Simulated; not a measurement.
The numbers below are computed, except where a source is named.
Species: Be+. Configuration: [He] 2s1 (the NIST ground configuration). Level of theory: scalar-relativistic Kohn-Sham, PBE, spin-unpolarised, spherical densities, finite nucleus; Fermi nuclear charge, rms radius 2.519 fm; without spin polarisation the odd electron is poorly described (a radial shooting solver on a logarithmic mesh with Libxc functionals).

X-ray form factor f0, the Fourier transform of the density (f0(0) = 3):

sin(theta)/lambda (1/angstrom),f0 (electrons)
0.05,2.884
0.1,2.602
0.15,2.286
0.2,2.025
0.25,1.840
0.3,1.710
0.4,1.523
0.5,1.353
0.6,1.181
0.8,0.862
1,0.613
1.25,0.397
1.5,0.261
2,0.120

The calculation behind this took 0.03 s (wall time) on one thread (processor not recorded).
